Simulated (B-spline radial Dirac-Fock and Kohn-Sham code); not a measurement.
# B²⁺: input and output of one calculation

ΔSCF core binding energies without Breit or QED terms, calculated with a radial atomic solver. Keys: rel is the Hamiltonian (dirac, or spin-free x2c and nr, where L3 and M5 stand for the whole 2p and 3d shells), method is hf or an exchange,correlation pair (spin-unpolarised, also for the hole states), nuc the nuclear model, radius_factor scales its radius, rmax is the box in bohr, h the logarithmic mesh step, order the B-spline order, points the quadrature points per cell, c_factor scales the speed of light, and damp, ndamp, maxit and tol steer the iteration. The run stops when the commutator error falls below 10·tol·max(1, Z/10), or the numerical noise floor, and the energy has settled to about 1e-8 Ha; the virial ratio is −V/T.

Input (task.json):

```json
{"items": [{"Z": 5, "q": 2, "cfg": [[1, 0, 2], [2, 0, 1]], "A": 11, "rrms": 2.406, "do": "settings", "holes": ["K", "L3", "M5"],
  "settings": [{"rel": "dirac", "method": "hf", "nuc": "gauss", "radius_factor": 1.0, "rmax": 45.0, "h": 0.3, "order": 8, "points": 10, "c_factor": 1.0, "maxit": 60, "damp": 0.5, "ndamp": 3, "tol": 1e-08}]}]}
```

Command: `python xray2_run.py task.json out`

Ground-state iterations:

```
iter   energy (Ha)        error
   1      -22.95259551  4.56e-01
   2      -23.38276609  1.59e-02
   3      -23.38319669  7.82e-03
   4      -23.38329808  3.87e-03
   5      -23.38332990  1.24e-04
   6      -23.38332994  4.04e-06
   7      -23.38332994  2.03e-08
```

The ground state converged in 7 iterations, with total energy -23.38333 Ha, virial ratio 1.99937 and highest orbital energy -37.83 eV. Holes are computed only in closed shells, and unreliable hole states are left out.
